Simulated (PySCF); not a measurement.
Two species compared at the same levels of theory.

First species: C4H10N2OSi2.
Atom-mapped SMILES: `[CH3:1][c:2]1[cH:3][n:4][cH:5][n:6]1[SiH2:7][O:8][SiH3:9]` (hydrogens: H10, H11, H12 on C1; H13 on C3; H14 on C5; H15, H16 on Si7; H17, H18, H19 on Si9)

Geometry (PBE0-D3(BJ)/def2-SVP, Å), atoms numbered from 1 in this order:
```xyz
19
C4H10N2OSi2 angstrom
C     -2.2670    0.6290   -0.2956
C     -1.6386   -0.6754    0.0442
C     -2.1821   -1.8793    0.4222
N     -1.2031   -2.8118    0.6388
C     -0.0805   -2.1952    0.3970
N     -0.2645   -0.8819    0.0267
Si     0.9855    0.3078   -0.3858
O      2.4309   -0.4337   -0.2315
Si     3.7426   -1.4175    0.0017
H     -3.3597    0.5400   -0.2341
H     -1.9622    1.4331    0.3957
H     -2.0206    0.9576   -1.3196
H     -3.2395   -2.1127    0.5478
H      0.9118   -2.6403    0.4708
H      0.8800    1.4581    0.5511
H      0.7768    0.7594   -1.7875
H      3.7393   -2.4982   -1.0260
H      3.6730   -2.0227    1.3633
H      4.9827   -0.6015   -0.1260
```

Second species: C₄H₁₀N₂OSi₂.
SMILES: `O(C)[Si@H]1N[SiH2][C@H](C1)C#N`

Levels: CAM-B3LYP/def2-SVPD for HOMO energy, LUMO energy, HOMO–LUMO gap and static isotropic polarisability; TDDFT CAM-B3LYP/def2-SVPD for lowest singlet excitation; TDA CAM-B3LYP/def2-SVPD for lowest triplet excitation (Tamm–Dancoff); ΔSCF CAM-B3LYP/def2-SVPD for vertical ionisation energy. Geometries: PBE0-D3(BJ)/def2-SVP. All species are isolated and taken at one optimised geometry, non-relativistic unless stated. Electronic properties by PySCF.

The conformers computed, where there is a choice (atom-mapped SMILES and torsion angles):
- `[CH3:1][c:2]1[cH:3][n:4][cH:5][n:6]1[SiH2:7][O:8][SiH3:9]`: C5–N6–Si7–O8 -1°

The conformers of `CO[Si@@H]1C[C@H](C#N)[SiH2]N1` aren't listed.

Values for the first species:

* HOMO energy: -7.71 eV
* LUMO energy: 0.49 eV
* HOMO–LUMO gap: 8.20 eV
* Lowest singlet excitation: 5.91 eV
* Lowest triplet excitation (Tamm–Dancoff): 4.26 eV
* Static isotropic polarisability: 111.7 au
* Vertical ionisation energy: 8.38 eV

**Question.** Estimate the same properties for the second species, and the change in each.

**Answer.** 
```tsv
property	first	second	second less first
HOMO energy	-7.71 eV	-9.24 eV	-1.53 eV
LUMO energy	0.49 eV	0.76 eV	+0.27 eV
HOMO–LUMO gap	8.20 eV	10.00 eV	+1.80 eV
lowest singlet excitation	5.91 eV	6.73 eV	+0.82 eV
lowest triplet excitation (Tamm–Dancoff)	4.26 eV	6.19 eV	+1.93 eV
static isotropic polarisability	111.7 au	108.7 au	-3.0 au
vertical ionisation energy	8.38 eV	9.85 eV	+1.47 eV
```

On the first: The principal polarisabilities are 84.1, 118.3 and 132.8 au; their mean is the isotropic value. No computed singlet falls in the visible range (750 to 380 nm, 1.65 to 3.26 eV); S1 lies 2.65 eV above its blue end.

On the second: S1 lies 3.27 eV below the HOMO–LUMO gap; its leading configuration is HOMO→LUMO, weight 0.66. The ΔSCF ionisation energy exceeds −ε(HOMO) by 0.61 eV with CAM-B3LYP.

Run times: of two timed runs behind this (TDDFT CAM-B3LYP/def2-SVPD; inputs of 19 atoms), the shorter took 3.7 min of wall time and the longer 16 min, on one thread of Arm Neoverse N1 or Arm Neoverse V1. The hosts were shared with other jobs, which can slow a run.
